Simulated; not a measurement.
Results of a calculation; reference values are marked as such.
Numerical settings for neutral darmstadtium, [Rn] 5f14 6d9 7s1. Code: a radial shooting solver on a logarithmic mesh with Libxc functionals. Model: Dirac Kohn-Sham, LDA (Slater exchange, Perdew-Wang correlation), spin-unpolarised, spherical densities, finite nucleus; open shells fill j = l - 1/2 first; Fermi nuclear charge, rms radius 6.05 fm (estimated from 0.836 A^(1/3) + 0.57 fm). The defaults (mesh step 0.008 in ln r, mesh end at 40 bohr or more with all orbitals vanishing there, Anderson mixing 0.5 over 9 steps, residual threshold near 1e-9 with the energy settled to 1e-9 hartree or 1e-11 of itself, here a cap of 90 iterations) give E = -45040.322 hartree and 6d5/2 at -5.046 eV in 15 iterations. Run on one thread of a shared host, so times are rough (Arm Neoverse V2): 0.19 s of CPU time, 0.19 s wall, 15 iterations on 2440 mesh points. Changes against that run (0 stands for a change within the tolerance of the run):

setting                     iterations  converged  E (mhartree)  e(6d5/2) (meV)  CPU (s)
mesh step in ln r 0.03              15        yes       +0.0548               0     0.06
mesh step in ln r 0.005             15        yes             0               0      0.3
mesh step in ln r 0.12               4         no      diverged               -     0.01
mesh end (bohr) 20                  15        yes             0               0     0.19
mesh end (bohr) 5                   14        yes         +93.7       +1.98e+03     0.17
residual threshold 0.01              8        yes        +0.042           +63.1     0.13
residual threshold 1e-16            90         no             0               0     0.52
mixing 0.2                          19        yes             0               0     0.25
linear mixing, mixing 0.5           30        yes             0               0     0.31
linear mixing, mixing 0.05          90         no        +0.182           -33.8     0.97
mixing history 20                   20        yes             0               0     0.23
iteration cap 3                      3         no           +90            -457     0.06

Settings that end as converged yet miss the energy by more than 1 mhartree: mesh end (bohr) 5 (+0.0937 hartree). A mesh that ends early acts as a hard wall.
